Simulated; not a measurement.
All-electron atom: Es LXXI in [Ar] 3d9 4s1 5s1 (not the ground configuration). Method: scalar-relativistic Kohn-Sham, Wu-Cohen GGA, spin-polarised, spherical densities, finite nucleus; open shells are filled with parallel spins first (spin-orbit coupling, left out, can overturn this in heavy ions); Fermi nuclear charge, rms radius 5.85 fm (estimated from 0.836 A^(1/3) + 0.57 fm); computed with a radial shooting solver on a logarithmic mesh with Libxc functionals.

Unscreened Slater integrals over Kohn-Sham orbitals (hartree). They are taken over the spin-up orbitals.

\begin{tabular}{lr}
integral & value \\ \hline
F0(5s,5s) & 2.1291 \\
F0(5s,4s) & 2.5204 \\
G0(5s,4s) & 0.20188 \\
F0(5s,3d) & 2.8637 \\
G2(5s,3d) & 0.16087 \\
F0(5s,3p) & 2.8306 \\
G1(5s,3p) & 0.15762 \\
F0(4s,4s) & 3.5355 \\
F0(4s,3d) & 4.3913 \\
G2(4s,3d) & 0.45059 \\
F0(4s,3p) & 4.3141 \\
G1(4s,3p) & 0.46345 \\
F0(3d,3d) & 7.4449 \\
F2(3d,3d) & 3.8308 \\
F4(3d,3d) & 2.4739 \\
F0(3d,3p) & 6.9739 \\
F2(3d,3p) & 3.3503 \\
G1(3d,3p) & 3.6274 \\
G3(3d,3p) & 2.4136 \\
F0(3p,3p) & 6.7110 \\
F2(3p,3p) & 3.3355 \\
\end{tabular}

Derived for the open shells (J is the average intra-shell exchange parameter used in DFT+U). 3d: Racah B = F2/49 - 5 F4/441 = 0.05013 hartree, C = 35 F4/441 = 0.1963 hartree, C/B = 3.92, F4/F2 = 0.646, J = (F2 + F4)/14 = 0.4503 hartree.

Timing: the calculation behind this took 0.16 s of wall time on one thread (processor not recorded).
